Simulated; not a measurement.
Task: Name a neutral molecule of C, I and H with HOMO energy (ωB97M-V/def2-TZVPP) between -9.50 and -9.20 eV and size of the dipole moment (ωB97M-V/def2-TZVPP) between 2.00 and 2.30 D (PBE0-D4/def2-TZVP geometry).

Result: `CCCI` (-9.33 eV, 2.03 D); `CC(C)I` (-9.33 eV, 2.18 D). Other molecules can fit too; these were computed, each in one conformer that needn't be the lowest.

Wall time of a run on species here: PBE0-D4/def2-TZVP vibrational analysis, 2 min. It ran on 4 threads of Arm Neoverse V2. Shared host; development build.
